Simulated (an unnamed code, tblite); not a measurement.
Cost and result up the ladder for GeCl(OiPr)3 (C9H21ClGeO3) (35 atoms). The state is a singlet with charge 0. Geometry: r2SCAN-D4/def2-SVP.

Cartesian coordinates in Å:
```
Ge -0.1850 0.5462 0.8795
Cl -0.2735 0.9950 2.9834
O 0.2310 -1.1600 0.7135
C -0.4437 -2.1930 1.4537
C 0.4536 -3.4158 1.4037
C -1.8248 -2.4467 0.8681
H -0.5485 -1.8649 2.5070
H 0.5937 -3.7384 0.3596
H 0.0102 -4.2481 1.9716
H 1.4409 -3.1857 1.8304
H -2.4376 -1.5318 0.8930
H -1.7364 -2.7712 -0.1814
H -2.3505 -3.2317 1.4341
O 1.0509 1.4719 0.0542
C 2.4446 1.3345 0.4004
C 3.0848 2.6933 0.1823
C 3.0715 0.2342 -0.4406
H 2.5272 1.0682 1.4740
H 2.9799 2.9921 -0.8730
H 4.1563 2.6660 0.4343
H 2.5943 3.4541 0.8072
H 2.5609 -0.7235 -0.2600
H 2.9815 0.4831 -1.5105
H 4.1398 0.1171 -0.1982
O -1.7335 1.0068 0.1942
C -1.8162 1.3596 -1.2047
C -3.1879 1.9747 -1.4044
C -1.5794 0.1385 -2.0802
H -1.0378 2.1159 -1.4213
H -3.9714 1.2365 -1.1703
H -3.3165 2.3065 -2.4462
H -3.3199 2.8404 -0.7394
H -0.5852 -0.2991 -1.8935
H -2.3385 -0.6332 -1.8740
H -1.6352 0.4084 -3.1467
```

The unnamed code on 2 threads of AMD EPYC 7R13 on a shared host and a share (18 GiB) of an NVIDIA H100 80GB HBM3; xTB runs through tblite. Times are rough, summed over both states, and most runs start from the orbitals of an earlier one. PBE0-D4/def2-TZVP serves as the yardstick here, not as an exact answer. The other state is a triplet.

The xTB rows come from tblite. Single mean-field runs in def2-TZVP are fitted with def2-universal-jkfit. HOMO above LUMO, or a gap near zero within one spin, warns that the state may not be the lowest or that an electron is smeared out.

xTB has no spin-polarisation term.

```csv
level,functions,wall time
GFN2-xTB,87,-
GFN1-xTB,108,-
PBE-D4/def2-TZVP (with forces),583,12 s
PBE0-D4/def2-TZVP,583,12 s
r2SCAN-D4/def2-TZVP,583,16 s
```

Question: Estimate what each level gives for the vertical triplet (eV).

Answer: 
```csv
level,vertical triplet (eV),difference from PBE0-D4/def2-TZVP (eV),remarks
GFN2-xTB,5.63,-0.63,–
GFN1-xTB,6.92,0.67,–
PBE-D4/def2-TZVP (with forces),5.34,-0.91,gap within one spin near zero (triplet)
PBE0-D4/def2-TZVP,6.25,0.00,–
r2SCAN-D4/def2-TZVP,5.79,-0.47,gap within one spin near zero (triplet)
```
